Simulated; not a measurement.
Species: Fr4+. Configuration: [Hg] 6p2.75 7p0.25 (fractional occupations, a model configuration). Calculated with a radial shooting solver on a logarithmic mesh with Libxc functionals: Dirac Kohn-Sham, B86b exchange with PBE correlation, spin-unpolarised, spherical densities, finite nucleus; open shells are shared between the two j in proportion to 2j + 1; Fermi nuclear charge, rms radius 5.6951 fm.

Radial electron density D(r) = 4 pi r^2 rho(r):

r (bohr),D(r) (e/bohr)
0.001087,19.18
0.001276,23.80
0.001497,29.34
0.001757,35.94
0.002061,43.66
0.002419,52.54
0.002816,62.03
0.003305,72.96
0.003878,84.57
0.004551,96.38
0.005341,107.7
0.006268,117.7
0.007297,125.2
0.008563,130.0
0.01005,131.2
0.01179,128.8
0.01384,124.0
0.01624,118.6
0.01906,115.6
0.02219,117.4
0.02603,125.6
0.03055,139.3
0.03585,154.4
0.04207,164.6
0.04937,164.6
0.05748,154.9
0.06745,140.7
0.07916,132.8
0.09289,137.9
0.109,151.6
0.1279,158.9
0.1489,148.2
0.1748,121.7
0.2051,98.64
0.2407,95.01
0.2824,105.9
0.3314,110.4
0.3858,96.66
0.4528,70.12
0.5314,47.32
0.6236,36.19
0.7317,32.23
0.8587,28.00
1.008,21.34
1.173,14.80
1.377,9.695
1.616,6.487
1.896,4.278
2.225,2.526
2.611,1.246
3.039,0.5467
3.567,0.2307
4.186,0.1198
4.912,0.06532
5.764,0.02783
6.764,0.007933
7.875,0.001538
9.241,0.0001596

D(r) has 4 maxima, at r = 0.00973, 0.0456, 0.127, 0.318 bohr, and minima at 0.0195, 0.0804, 0.228 bohr, inside which lie 2.04, 10.93, 30.09 electrons.

Timing: the run behind this took 0.21 s of wall time on one thread (processor not recorded).
